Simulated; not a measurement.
`C[SiH](Cl)CN` and `C[SiH](N)Cl` differ in one atom or group.

PBE0-D4/def2-TZVP geometries, multiplicity 1. Each molecule was computed in one conformer, which needn't be the lowest.

```tsv
property	`C[SiH](Cl)CN`
HOMO energy (PBE0/def2-TZVPP) / eV	-6.97
LUMO energy (ωB97M-V/def2-TZVPP) / eV	2.37
HOMO energy (PBE/def2-TZVPP) / eV	-5.48
LUMO energy (PBE/def2-TZVPP) / eV	-0.16
HOMO–LUMO gap (B3LYP/def2-TZVPP) / eV	7.22
HOMO–LUMO gap (PBE0/def2-TZVPP) / eV	7.71
```

Problem. What does the change do to each property? (Best estimate.)

Solution. The calculation gave: 
```
                             property  `C[SiH](N)Cl`  shift
   HOMO energy (PBE0/def2-TZVPP) / eV          -7.84  -0.87
LUMO energy (ωB97M-V/def2-TZVPP) / eV           2.19  -0.18
    HOMO energy (PBE/def2-TZVPP) / eV          -6.39  -0.91
    LUMO energy (PBE/def2-TZVPP) / eV          -0.07   0.09
HOMO–LUMO gap (B3LYP/def2-TZVPP) / eV           8.01   0.79
 HOMO–LUMO gap (PBE0/def2-TZVPP) / eV           8.60   0.89
```

B3LYP here is the variant with VWN-RPA as its local correlation; programs differ in this.

Positive LUMOs are unbound, so they and the gaps depend on the basis.

Wall-clock times of runs on species here (10 to 13 atoms): PBE0-D4/def2-TZVPP single point (2 runs), 3.3 to 3.4 s each on 2 to 4 threads; PBE0-D4/def2-TZVP vibrational analysis, 95 s on one NVIDIA H100 GPU, with 2 threads. They ran on AMD EPYC 7R13 or Arm Neoverse V2. The hosts and some GPUs were shared with other jobs. The program was a development build.
